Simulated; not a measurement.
The numbers below are computed, except where a source is named.
Task: Neutral copernicium, [Rn] 5f14 6d10 7s2. Level of theory: non-relativistic Kohn-Sham, exchange-only LDA, spin-polarised, spherical densities, point nucleus (a radial shooting solver on a logarithmic mesh with Libxc functionals). Every spin shell is full or empty, so the densities are truly spherical. Functionals are evaluated on that one density, not self-consistently. Rank these exchange functionals by their error against the exact value of the orbitals, and give that value: LDA, B88, PBE, PBEsol, RPBE, OPTX, SOGGA, G96, EV93, APBE, SCAN, r2SCAN, MS2, TASK, MVS.

Result: Exact: -595.045 hartree. From best to worst, with 100 (|E| - |E exact|)/|E exact| (equal figures are ties): MVS 0.00, B88 +0.03, SCAN -0.06, APBE +0.16, RPBE -0.26, r2SCAN -0.27, PBE -0.35, G96 +0.46, EV93 -0.61, MS2 -0.70, PBEsol -1.59, SOGGA -1.59, TASK -1.61, OPTX +2.25, LDA -3.28.

The run behind this took 0.32 s on one thread (processor not recorded).
